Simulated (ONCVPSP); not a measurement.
**PBE ONCV dataset for fermium (Fm), scalar-relativistic all-electron reference.**

ONCVPSP 4.0.1 input, shortened (lines: element, Z, core and valence counts, functional; n l f; lmax; l rc ep ncon nbas qcut; lloc lpopt rc5 dvloc0; l nproj debl; icmod fcfact rcfact), PBE, scalar-relativistic:

```
  Fm 100.00   14    2        4      upf
    1    0    2.00
    2    0    2.00
    2    1    6.00
    3    0    2.00
    3    1    6.00
    3    2   10.00
    4    0    2.00
    4    1    6.00
    4    2   10.00
    4    3   14.00
    5    0    2.00
    5    1    6.00
    5    2   10.00
    5    3   11.00
    6    0    2.00
    6    1    6.00
    2
    0    2.10    0.00    4    8    7.00
    1    1.90    0.00    4    6    7.50
    2    1.90    0.18    4    7    4.80
    2    5    1.90    0.00
    0    2    3.30
    1    1    1.00
    2    0    3.50
    3    4.00    1.15
```

In the s channel the program set the typed energies aside and used -3.291, 0.050 Ha. In the d channel the program set the typed energies aside and used 0.050 Ha.

Q: Does the generator finish with these settings?

A: Yes, a potential is produced and its reference levels are reproduced.

Q: Estimate the cutoffs (Ha) at which the residual kinetic energy of the hardest occupied pseudo-wave falls to 1 and 0.1 mHa per electron.

A: 18 Ha and 22 Ha.

Q: Does the potential have ghost states?

A: No bound ghost flagged; no localised positive-energy state flagged.

Q: Which valence shell sets the plane-wave cutoff?

A: 6p: 18 Ha for 1 mHa per electron, against 15 Ha for 6s.

Its largest configuration-test error is +493 meV (6s2 6p6 6d1 7p2). 1 of 4 tests not solved or not reliable.

Timing: the ONCVPSP run behind this needed 4.6 s (wall time) on one thread (processor not recorded).
